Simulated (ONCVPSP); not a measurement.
osmium (Os): ONCV pseudisation with PBE, scalar-relativistic reference atom.

osmium (Os), optimised norm-conserving Vanderbilt (ONCV), made with ONCVPSP 4.0.1 (PBE, scalar-relativistic). Core [Kr] 4d10, reference 4f14 5s2 5p6 5d6 6s1.75 6p0.25. Waves: 5s+6s: rc 1.65 bohr, ncon 4, nbas 9, qcut 9.2 1/bohr, 2 projectors; 5p+6p: rc 1.70 bohr, ncon 4, nbas 7, qcut 8.3 1/bohr, 2 projectors; 5d: rc 2.15 bohr, ncon 5, nbas 9, qcut 7.2 1/bohr, 2 projectors, debl 2.1 Ha; 4f: rc 0.70 bohr, ncon 4, nbas 8, qcut 24.3 1/bohr, 2 projectors, debl 3.1 Ha. Local part: polynomial inside 0.45 bohr (lpopt 3, dvloc0 2 Ha). Core correction: Teter function, fcfact 3.25, rcfact 1.55.

All-electron outer shells of the reference configuration (PBE, scalar-relativistic, ld1.x):

```csv
shell,level (eV),outermost node (bohr),outermost maximum (bohr)
4p,-472.16,0.23,0.42
4d,-273.34,0.21,0.44
5s,-92.03,0.51,0.91
4f,-52.46,–,0.40
5p,-51.32,0.55,1.03
5d,-6.70,0.60,1.36
6s,-6.48,1.20,2.48
6p,-1.52,1.44,3.51
```

(1) Estimate the cutoffs (Ha) at which the residual kinetic energy of the hardest occupied pseudo-wave falls to 1 and 0.1 mHa per electron.

(2) What does a ghost test show?

(3) Which valence shell sets the plane-wave cutoff?

Answers

(1) 259 Ha and 281 Ha.

(2) Ghosts flagged at negative energy: s at -1312.5 eV, p at -564.5 eV; GHOST(+) flagged for d at 0.41 eV, s at 171.0 eV. A true bound ghost makes a file unfit for plane-wave use.

(3) 4f: 259 Ha for 1 mHa per electron, against 26 Ha for 5s.

Its largest configuration-test error is -3.7 meV (4f14 5s2 5p6 5d6 6s0 6p2). 1 of 4 tests not solved or not reliable.

The ONCVPSP run behind this took 5.6 s of wall time on one thread (processor not recorded).
